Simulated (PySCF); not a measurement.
## How methods differ on the ionisation energy of Po⁵¹⁺

Po⁵¹⁺ [Ar] 3d10 4s2 4p3 (4S) → Po⁵²⁺ [Ar] 3d10 4s2 4p2 (3P), as a difference of total energies. Calculation: PySCF 2.14, in an uncontracted even-tempered set (18 s from 6.9 bohr⁻², ratio 2.5; 14 p from 9 bohr⁻², ratio 2.5; 8 d from 16 bohr⁻², ratio 2.5; 4 f from 43 bohr⁻², ratio 2.7; 4 g from 65 bohr⁻², ratio 2.7); the spin-free X2C one-electron Hamiltonian (Gaussian nucleus). Correlated levels: outer shells: [Ne] frozen; virtual orbitals above 40 to 60 times the deepest correlated orbital energy dropped. The calculations carry no spin-orbit coupling.

```csv
method,ionisation energy (eV)
UHF,3003.2
LDA,3004.4
PBE,3003.9
PBE0,3004.1
r2SCAN,3005.0
BLYP,3004.2
M06,3003.6
MP2 (outer shells),3004.5
SCS-MP2 (outer shells),3004.1
```

Spin-orbit coupling is strong in these open shells (close to jj coupling). The scalar numbers leave it out and a first-order estimate fails, so it can dominate the gap to the real levels.

Breit and QED terms and the two-electron picture change are absent.

For comparison: 2938 ± 4 eV (theoretical estimate listed by NIST; NIST Atomic Spectra Database, ionization energies).
